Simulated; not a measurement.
All-electron atom: Ra in [Rn] 7s2 (the NIST ground configuration).

Calculated with a radial shooting solver on a logarithmic mesh with Libxc functionals: scalar-relativistic Kohn-Sham, SCAN, spin-unpolarised, spherical densities, finite nucleus; meta-GGA in the generalised Kohn-Sham scheme; Fermi nuclear charge, rms radius 5.7211 fm.

Energy parts (eV):
part                       energy
total                  -679380.54
kinetic                 784635.41
electron-nucleus      -1707932.46
Hartree                 255828.99
exchange-correlation    -11912.47

Orbitals (lengths in bohr, moments of r in powers of bohr):
\begin{tabular}{lrrrrr}
orbital & occ. & eigenvalue (eV) & <r^2> & <r> & <r^4> \\ \hline
1s & 2 & -104237.4 & 0.0002963 & 0.01456 & 2.476e-07 \\
2s & 2 & -19191.46 & 0.004449 & 0.06118 & 0.00003459 \\
2p & 6 & -16173.29 & 0.003896 & 0.05639 & 0.00003026 \\
3s & 2 & -4775.871 & 0.02849 & 0.1577 & 0.001224 \\
3p & 6 & -3923.936 & 0.03011 & 0.1610 & 0.001420 \\
3d & 10 & -3130.205 & 0.02505 & 0.1464 & 0.001096 \\
4s & 2 & -1179.597 & 0.1332 & 0.3437 & 0.02542 \\
4p & 6 & -899.6809 & 0.1540 & 0.3683 & 0.03470 \\
4d & 10 & -598.9592 & 0.1699 & 0.3841 & 0.04479 \\
4f & 14 & -275.1866 & 0.1773 & 0.3878 & 0.05773 \\
5s & 2 & -246.0667 & 0.6003 & 0.7330 & 0.5083 \\
5p & 6 & -162.7059 & 0.7651 & 0.8255 & 0.8446 \\
5d & 10 & -70.4598 & 1.130 & 0.9956 & 1.987 \\
6s & 2 & -35.7951 & 3.178 & 1.685 & 14.73 \\
6p & 6 & -17.1956 & 4.969 & 2.096 & 38.17 \\
7s & 2 & -3.3549 & 25.73 & 4.777 & 1010 \\
\end{tabular}

The highest occupied level is 7s at -3.355 eV. Summed over all electrons, <r^2> = 110.6 bohr^2, which gives a Langevin (diamagnetic) susceptibility term of -87.6 x 10^-6 cm^3/mol. For comparison, the ionisation energy in NIST's Atomic Spectra Database is 5.278 eV (measured). In exact Kohn-Sham theory the highest level is minus the ionisation energy, but local and semilocal functionals leave it too shallow, through self-interaction and a potential that decays too fast; potentials with the right tail come closer. The electron density at the nucleus is 4.846e+06 e/bohr^3 (large components only).

Beside tabulated values, note that scalar-relativistic runs lack spin-orbit coupling.

Empty levels of this run are not shown, since the potential may be unsettled where no density lies.

Time and hardware: the run behind this needed 0.34 s on one thread (processor not recorded).
